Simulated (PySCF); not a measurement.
Finite-field polarisability of Cu⁺ (copper, charge +1)

[Ar] 3d10, closed-shell 1S. Computed with PySCF 2.14 in aug-cc-pVTZ-DK (8s7p5d3f2g, 93 functions), with the spin-free X2C one-electron Hamiltonian (Gaussian nucleus). Frozen: [Ar]. Energy changes in a uniform field (μhartree):

```
axis  F (au)        HF       MP2      CCSD   CCSD(T)
   x  0.0064   -99.695  -135.722  -120.030  -127.816
   x  0.0128  -399.107  -543.719  -480.816  -512.112
```

**Question.** Derive α along x at CCSD(T) from the two fields.

**Answer.** With ΔE = −αF²/2 − γF⁴/24, α = −(16 ΔE(F) − ΔE(2F))/(6F²) = 6.238 bohr³.

**Question.** And the mean polarisability at each level?

**Answer.** HF 4.867, MP2 6.624, CCSD 5.858, CCSD(T) 6.238 bohr³.
